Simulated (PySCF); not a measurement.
¹⁵N chemical shifts

- structure optimised with GFN2-xTB
- shieldings: GIAO PBE0/pcSseg-1
- program: PySCF
- one conformer, isolated molecule, non-relativistic, fast rotation and ring inversion assumed for equivalent nuclei

Shieldings were converted by a linear fit to measured shifts: ¹⁵N (scatter 6.3 ppm rms vs CH3NO2, solution or neat liquid). Occasional misses reach two or three times the rms, and more in compound classes unlike the fitted ones.

Problem. Give the ¹⁵N shifts of `CN[SiH2]N`, `CC(=O)NC[SiH2]C=O`, `C=C([SiH2]N)C(=O)CC(N)=O`.

Solution. 
```tsv
compound	environment	δ (ppm)
[CH3:1][NH:2][SiH2:3][NH2:4]	N2: nitrogen bonded to C, Si, H	-378.0
[CH3:1][NH:2][SiH2:3][NH2:4]	N4: nitrogen bonded to Si, 2 H	-385.6
CC(=O)NC[SiH2]C=O	amide-type nitrogen	-271.3
[CH2:1]=[C:2]([SiH2:3][NH2:4])[C:5](=[O:6])[CH2:7][C:8]([NH2:9])=[O:10]	N9: amide-type nitrogen	-287.3
[CH2:1]=[C:2]([SiH2:3][NH2:4])[C:5](=[O:6])[CH2:7][C:8]([NH2:9])=[O:10]	N4: nitrogen bonded to Si, 2 H	-388.7
```

Problem. Order these by ¹⁵N shift, lowest first.
A. C[C@H]1O[SiH2]CNC1=O
B. CC1=C[SiH2][C@@H](C)NC1
C. C=CC[C@H](C)[SiH2]N=C

Solution. B (-332.2 ppm, amine nitrogen), A (-287.5 ppm, amide-type nitrogen), C (-5.9 ppm, imine nitrogen).

Time and hardware: 6 timed runs behind this (PBE0/pcSseg-1 NMR shielding; inputs of 12 to 21 atoms) took 16 to 75 s of wall time each (median 46 s), on one thread of various Arm Neoverse processors. The hosts were shared with other jobs.
